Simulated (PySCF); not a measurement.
Computed shifts of a molecule C6H6O, PBE/pcSseg-1 (PySCF), GIAO, gas phase, equivalent atoms averaged, in ppm (number of nuclei): ¹³C: 169.8 (1), 105.7 (1), 83.3 (1), 80.9 (1), 74.0 (1), 26.4 (1). ¹H: 5.83 (1), 5.42 (2), 3.60 (1), 3.26 (1), 1.95 (1). References: ¹³C against TMS (σ = 182.0 ppm); ¹⁷O against H2O (σ = 334.3 ppm); ¹H against TMS (σ = 31.49 ppm), references at their B3LYP-D3(BJ)/def2-TZVP geometries, non-relativistic. Geometry optimised at B3LYP-D3(BJ)/def2-SVP. The values are those of a single conformer.

Question: Which structure fits?
A) C#CC=C=COC
B) C#CCC1=CCO1
C) C=C=CC1=COC1
D) C#C[C@H]1C=CCO1

Answer: B, C#CCC1=CCO1
